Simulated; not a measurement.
**Ligand exchange: C2H8O2Si + Cd(CH3)(OH) → CH6O3Si + Cd(CH3)2**

Species: C2H8O2Si `CO[SiH](C)O`, singlet; Cd(CH3)(OH), singlet; CH6O3Si `CO[SiH](O)O`, singlet; Cd(CH3)2 (dimethylcadmium), singlet. The partners trade CH3 for OH: Si–CH3 and Cd–OH bonds give way to Si–OH and Cd–CH3.

Shapes, held fixed at every level: PBE0-D4/def2-TZVP. Flexible molecules stand in one conformer, not always the lowest. Programs: an electronic-structure code. Electronic energies: no zero-point or thermal term.

```
              level                   kind  ΔE (kJ/mol)  less CCSD(T)/def2-TZVPP
      HF/def2-TZVPP           Hartree–Fock        -84.7                     -3.1
B3LYP-D4/def2-TZVPP          global hybrid        -73.5                     +8.1
 PBE0-D4/def2-TZVPP          global hybrid        -73.9                     +7.7
  B2PLYP/def2-TZVPP          double hybrid        -76.9                     +4.7
     MP2/def2-TZVPP    perturbation theory        -85.1                     -3.5
    CCSD/def2-TZVPP  coupled cluster or CI        -82.3                     -0.7
 CCSD(T)/def2-TZVPP  coupled cluster or CI        -81.6                      0.0
```

The highest level, CCSD(T)/def2-TZVPP, gives ΔE = -81.6 kJ/mol; the levels span -85.1 to -73.5. The column of differences is taken from that level and isn't an error. No measured value is set beside it here. For atoms past krypton def2 sets carry core potentials with scalar relativity. Outer-core shells of Cd are correlated, in sets that cover them unevenly.

Timing: 17 timed runs behind this (inputs of 7 to 13 atoms) needed 1.2 s to 2.6 min of wall time each (median 6.5 s), on 2 to 4 threads of AMD EPYC 7R13 or Arm Neoverse V2 (where recorded), plus one NVIDIA H100 GPU for 4 of the runs. Some hosts and some GPUs were shared with other jobs. The program was a development build.
